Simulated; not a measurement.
The numbers below are computed, except where a source is named.
All-electron atom: As+ in [Ar] 3d9.75 4s2 4p2 4d0.25 (fractional occupations, a model configuration). Code: a radial shooting solver on a logarithmic mesh with Libxc functionals. Model: scalar-relativistic Kohn-Sham, MS2 meta-GGA, spin-polarised, spherical densities, finite nucleus; open shells are filled with parallel spins first; meta-GGA in the generalised Kohn-Sham scheme; Fermi nuclear charge, rms radius 4.0968 fm.

Radial electron density D(r) = 4 pi r^2 rho(r):

```
   r/bohr * D(r) (the largest magnitude, 46.8, reaches the edge; | marks zero)
 0.002747 |  *
 0.003693 |   *
 0.004966 |      *
 0.006676 |           *
 0.008976 |                 *
  0.01207 |                         *
  0.01622 |                                  *
  0.02181 |                                          *
  0.02933 |                                               *
  0.03912 |                                             *
  0.05259 |                                        *
  0.07071 |                                      *
  0.09506 |                                            *
   0.1278 |                                                      *
   0.1718 |                                                    *
    0.231 |                                    *
   0.3106 |                            *
   0.4176 |                                 *
   0.5615 |                                  *
   0.7549 |                     *
    1.015 |        *
    1.364 |    *
    1.835 |  *
    2.466 | *
    3.316 |*
    4.458 *
    5.994 *
    8.059 *
    10.84 *
```

D(r) has 3 maxima, at r = 0.0318, 0.143, 0.494 bohr, and minima at 0.0669, 0.311 bohr, inside which lie 2.08, 10.95 electrons.

Timing: the calculation behind this needed 0.18 s on one thread of AMD EPYC 7R43. The host was shared, so the time is rough.
